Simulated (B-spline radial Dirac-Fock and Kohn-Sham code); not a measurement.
## Auger decay of the 3d5/2 hole in Bk

System: the free berkelium atom, configuration [Rn] 5f11 (an excited configuration).

Level of theory: independent-particle radiative and Coulomb Auger rates from relativistic LDA hole-state orbitals, with Dirac-Fock energies; a radial finite-basis atomic code. Kinetic energies are configuration averages from the vacuum level; the two-hole energies are estimated from single-hole states.

```tsv
transition	kinetic energy (eV)	width (meV)	share (%)
M5-N1N5	1452.2	125	3.1
M5-N2N5	1637.3	126	3.1
M5-N1N7	–	72.2	1.8
M5-N3N5	1956.6	178	4.4
M5-N2N7	–	47.3	1.2
M5-N4N5	2247.3	259	6.4
M5-N5N5	2305.1	283	7.0
M5-N4N7	–	160	3.9
M5-N5N6	–	248	6.1
M5-N5N7	–	404	9.9
M5-N5O1	2814.3	27.8	0.7
M5-N5O2	2891.6	30.2	0.7
M5-N5O3	2970.9	43.4	1.1
M5-N4O5	3041.5	34.4	0.8
M5-N5O4	3086.3	51.1	1.3
M5-N6N7	–	719	17.7
M5-N5O5	3098.5	93.6	2.3
M5-N7N7	–	489	12.1
M5-N6O5	–	30.9	0.8
M5-N7O4	–	29.1	0.7
M5-N7O5	–	62.0	1.5
M5-N6O7	–	38.3	0.9
M5-N7O6	–	48.7	1.2
M5-N7O7	–	58.4	1.4
```

A dash stands for an energy that rests on an unreliable hole state.

The listed channels hold 90 % of the non-radiative rate. Summed by principal shells, of 4.06 eV in all: MNN 80.2 %, MNO 18.0 %, MOO 1.1 %, MNP 0.6 %.

Values without a named source are computed, but for edge energies of neutral atoms, which are taken from tables.
